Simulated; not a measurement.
# A relaxation, step by step

CH₉NSSi, singlet, PBE0-D4/def2-TZVP. Settings:

```yaml
hamiltonian: {xc: pbe0, dispersion: d4}
relax: {f_tol: 0.005, max_steps: 200}
```

Start, a step off a saddle point along its unstable mode:

```xyz
13
angstrom
Si -0.6985 0.0488 0.1187
S 0.8960 -1.7543 0.6680
H -1.8211 -0.9136 0.2878
H -1.5136 1.1789 -0.5515
C 0.1543 1.0375 1.4505
H 0.9585 -0.7284 -1.3603
N 0.2727 -0.0789 -1.5836
H 0.2778 -2.8442 0.0944
H 1.1913 1.2188 1.1181
H -0.3277 2.0204 1.6358
H 0.2351 0.4563 2.3423
H -0.3135 -0.4497 -2.3269
H 0.6888 0.8081 -1.8934
```

```json
{"step": "1", "energy less the last (meV)": "1026.8", "largest force component (eV/Å)": "2.069"}
{"step": "3 (rejected trial)", "energy less the last (meV)": "932.9", "largest force component (eV/Å)": "0.500"}
{"step": "5 (rejected trial)", "energy less the last (meV)": "876.8", "largest force component (eV/Å)": "0.243"}
{"step": "7", "energy less the last (meV)": "862.3", "largest force component (eV/Å)": "0.049"}
{"step": "9", "energy less the last (meV)": "858.7", "largest force component (eV/Å)": "0.119"}
{"step": "11", "energy less the last (meV)": "849.6", "largest force component (eV/Å)": "0.565"}
{"step": "13", "energy less the last (meV)": "663.0", "largest force component (eV/Å)": "0.992"}
{"step": "15", "energy less the last (meV)": "288.4", "largest force component (eV/Å)": "1.162"}
{"step": "17", "energy less the last (meV)": "109.4", "largest force component (eV/Å)": "0.952"}
{"step": "19", "energy less the last (meV)": "15.3", "largest force component (eV/Å)": "0.260"}
{"step": "21", "energy less the last (meV)": "4.6", "largest force component (eV/Å)": "0.089"}
{"step": "23 (rejected trial)", "energy less the last (meV)": "2.9", "largest force component (eV/Å)": "0.254"}
{"step": "25", "energy less the last (meV)": "0.9", "largest force component (eV/Å)": "0.126"}
{"step": "27 (rejected trial)", "energy less the last (meV)": "0.4", "largest force component (eV/Å)": "0.029"}
{"step": "29", "energy less the last (meV)": "0.1", "largest force component (eV/Å)": "0.008"}
{"step": "31", "energy less the last (meV)": "0.0", "largest force component (eV/Å)": "0.008"}
{"step": "33", "energy less the last (meV)": "0.0", "largest force component (eV/Å)": "0.007"}
{"step": "35", "energy less the last (meV)": "0.0", "largest force component (eV/Å)": "0.005"}
{"step": "36", "energy less the last (meV)": "0.0", "largest force component (eV/Å)": "0.002"}
```

Step 21, positions (Å) and forces (eV/Å):

| atom | x | y | z | Fx | Fy | Fz |
| --- | --- | --- | --- | --- | --- | --- |
| Si1 | -0.998 | -0.312 | 0.594 | -0.050 | 0.017 | -0.003 |
| S2 | 0.086 | -2.078 | 0.011 | 0.024 | -0.003 | -0.025 |
| H3 | -2.036 | -0.797 | 1.548 | -0.001 | 0.010 | 0.000 |
| H4 | -1.708 | 0.281 | -0.568 | 0.014 | -0.013 | 0.004 |
| C5 | 0.100 | 0.936 | 1.428 | 0.022 | 0.001 | 0.040 |
| H6 | 1.983 | 0.211 | -1.877 | -0.028 | 0.004 | -0.005 |
| N7 | 0.979 | 0.349 | -1.859 | -0.002 | 0.050 | -0.060 |
| H8 | -0.716 | -2.919 | 0.683 | 0.001 | 0.006 | 0.009 |
| H9 | 0.903 | 1.227 | 0.751 | -0.004 | 0.013 | -0.012 |
| H10 | -0.473 | 1.826 | 1.702 | -0.002 | -0.006 | -0.012 |
| H11 | 0.538 | 0.516 | 2.336 | -0.002 | -0.007 | 0.003 |
| H12 | 0.564 | -0.429 | -2.358 | 0.010 | 0.018 | -0.005 |
| H13 | 0.778 | 1.191 | -2.389 | 0.019 | -0.089 | 0.068 |

Last step (36):

```xyz
13
angstrom
Si -0.9904 -0.3098 0.5582
S 0.0869 -2.0754 -0.0324
H -2.0310 -0.7926 1.5115
H -1.6976 0.2833 -0.6039
C 0.0895 0.9417 1.4180
H 1.9136 0.0241 -1.8424
N 0.9380 0.2959 -1.8540
H -0.5861 -2.8880 0.7981
H 0.8910 1.2649 0.7536
H -0.5016 1.8146 1.7094
H 0.5308 0.5085 2.3180
H 0.4686 -0.3077 -2.5182
H 0.8885 1.2403 -2.2161
```

The run took about 28 s on 8 CPU threads of an AMD EPYC 9R45 (shared host).
